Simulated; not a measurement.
Kinetic energies: the exact non-interacting value of the Kohn-Sham orbitals and orbital-free approximations, as 100 (|E| - |E exact|)/|E exact|, negative where the magnitude is too small. Species: Cn [Rn] 5f14 6d10 7s2; Ca+ [Ar] 4s1. All-electron calculation, non-relativistic Kohn-Sham, r2SCAN, spin-polarised, spherical densities, point nucleus; meta-GGA in the generalised Kohn-Sham scheme. Program: a radial shooting solver on a logarithmic mesh with Libxc functionals. Every spin shell is full or empty, so the densities are truly spherical. Functionals are evaluated on that one density, not self-consistently.

functional            Cn      Ca+
exact (hartree)  40936.9  676.663
Thomas-Fermi       -4.13    -6.92
von Weizsacker    -68.39   -43.27
TF + vW/9          -0.62    -0.61
TF + vW/5          +2.19    +4.43
LC94               +0.05    +0.11
APBEK              +0.06    +0.23
Perdew 92          -0.61    -0.60
Thakkar            -0.86    -0.18
Pearson            -0.73    -1.38
LKT               +14.04   +28.02
PG1               +10.91   +22.52

Timing: of two timed runs behind this, the shorter took 0.23 s of wall time and the longer 0.54 s, on one thread (processor not recorded).
